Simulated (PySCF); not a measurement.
H4F2Si2 (SMILES F[SiH](F)[SiH3]), singlet, geometry from GFN2-xTB; DF-MP2/def2-SVP (PySCF).

A correct input:

PySCF was given this input:
```python
from pyscf import gto, scf, mp

mol = gto.Mole()
mol.atom = '''
    Si   -1.702673    0.188052    0.221085
    Si    0.581990   -0.013474    0.304442
    F     1.280199    1.034599   -0.691584
    F     1.053718   -1.393460   -0.366953
    H    -2.243937    0.036049   -1.133719
    H    -2.115688    1.503867    0.719708
    H    -2.334228   -0.828491    1.068762
    H     1.378168    0.074236    1.514705
'''
mol.basis = 'def2-svp'
mol.charge = 0
mol.spin = 0
mol.verbose = 4
mol.build()

mf = scf.RHF(mol)
mf = mf.density_fit(auxbasis='def2-universal-jkfit')
mf.kernel()

pt = mp.MP2(mf, frozen=12)
pt.kernel()
print('E(MP2) = %.10f' % pt.e_tot)
```

It converges to -779.39650 Eh.

Edit:
```diff
-pt = mp.MP2(mf, frozen=12)
-pt.kernel()
+pt = mp.MP2(mf)
+pt.kernel(12)
 print('E(MP2) = %.10f' % pt.e_tot)
```

What happens when this is run?

The core count was passed to kernel() in place of the constructor. The run ends without an error, but with the wrong result: -779.41997 Eh against -779.39650 Eh for the correct input (-14.73 kcal/mol). Signs: MP2 correlation energy -0.5884 Eh in place of -0.5650 Eh.

Edit:
```diff
-pt = mp.MP2(mf, frozen=12)
+pt = mp.MP2(mf)
 pt.kernel()
+pt.frozen = 12
 print('E(MP2) = %.10f' % pt.e_tot)
```

Predict the outcome of the edited job.

frozen was set behind kernel(). The run ends without an error, but with the wrong result: -779.41997 Eh against -779.39650 Eh for the correct input (-14.73 kcal/mol). Signs: MP2 correlation energy -0.5884 Eh in place of -0.5650 Eh.

Edit:
```diff
-pt = mp.MP2(mf, frozen=12)
+pt = mp.MP2(mf)
 pt.kernel()
```

Predict the outcome of the edited job.

frozen was left out, so core electrons are correlated in a valence basis. The run ends without an error, but with the wrong result: -779.41997 Eh against -779.39650 Eh for the correct input (-14.73 kcal/mol). Signs: MP2 correlation energy -0.5884 Eh in place of -0.5650 Eh.

Edit:
```diff
 pt.kernel()
-print('E(MP2) = %.10f' % pt.e_tot)
+print('E(MP2) = %.10f' % pt.e_corr)
```

What does the program do after this edit?

pt.e_corr was printed as the total energy. The run ends without an error and prints the correlation energy, -0.56497 Eh, under the name of the total, which is -779.39650 Eh.
